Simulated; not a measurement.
Reactions of C3H10SSi, SMILES `C[SiH2]C(C)S`.

Computed with an electronic-structure code on PBE0-D4/def2-TZVP structures; ΔE is electronic, products minus reactants. CBS: MP2 limit from def2 TZ/QZ plus the TZ coupled-cluster correction, frozen cores. This one scheme is used for every species. DFT in def2-TZVPP. Elements past krypton have def2 core potentials. For As, Te outer-core shells are correlated without core-valence functions, which leaves a few kJ/mol of doubt a bond. Scalar relativity is left out up to krypton. Each species was taken in one conformer, which may not be the lowest.

| reaction | CCSD/CBS(def2) (eV) | ωB97M-V (eV) | ωB97X-V (eV) |
| --- | --- | --- | --- |
| `C[SiH2]C(C)S` + `[AsH3]` → `C[SiH2][AsH2]` + `CCS` | -0.40 | -0.35 | -0.37 |
| `C[SiH2]C(C)S` + `CSS` → `C[SiH2]SSC` + `CCS` | -0.75 | -0.73 | -0.74 |
| `C[SiH2]C(C)S` + `CBN` → `CBN[SiH2]C` + `CCS` | -0.55 | -0.50 | -0.52 |
| `C[SiH2]C(C)S` + `CBNC` → `CBN[SiH2]C` + `CC(C)S` | -0.95 | -0.90 | -0.89 |
| `C[SiH2]C(C)S` + `OB(O)O` → `C[SiH2]OB(O)O` + `CCS` | -1.12 | -1.07 | -1.09 |
| `C[SiH2]C(C)S` + `[SiH3][TeH]` → `C[SiH2][Te][SiH3]` + `CCS` | -0.80 | -0.74 | -0.76 |
| `C[SiH2]C(C)S` + `OB[SiH3]` → `C[SiH2]OB[SiH3]` + `CCS` | -1.03 | -0.97 | -0.99 |

(1) Give the CCSD(T)/CBS values in the same order. (Best estimate.)

Largest T1 diagnostic: 0.014, for `OB[SiH3]`.

## Answers

(1) Computed: -0.38, -0.75, -0.52, -0.93, -1.07, -0.80, -0.99 eV.

Wall-clock times of runs on species here: PBE0-D4/def2-TZVP vibrational analysis (13 runs), 4.7 s to 3.6 min each. They ran on 2 to 4 threads of various AMD EPYC, Arm Neoverse and Intel Xeon processors (where recorded), plus one NVIDIA H100 GPU for one of the runs. Some shared hosts and GPUs; development build.
